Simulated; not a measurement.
The gradient vanishes at this geometry of H3S (charge -1), reached from a start meant as [SH3]−, here in pieces H2S + H.

```xyz
4

S     -0.4348     0.0000    -0.0103
H      3.1618     0.0000     0.0744
H     -1.3635     0.9559    -0.0320
H     -1.3635    -0.9559    -0.0320
```
Charge -1, spin multiplicity 1.

Minimum or saddle, according to Hartree-Fock/def2-TZVPD, restricted?

First-order saddle, 259i cm⁻¹. Vibrational wavenumbers (cm⁻¹): 259i, 236, 266, 1318, 2812, 2817. The lowest imaginary mode moves mainly H4, H3, H2. Stepping along it and relaxing lowers the energy by 242.1 kJ/mol: it ends as separated HS + H2 (closest contact S1···H3 3.3 Å, total charge -1), SMILES [H][H].[SH-], and the point group is then Cs (minimum of the loosely bound pieces). Which piece holds the charge is not read from the run. At the end point: Distances between the pieces and their soft modes are only loosely converged.
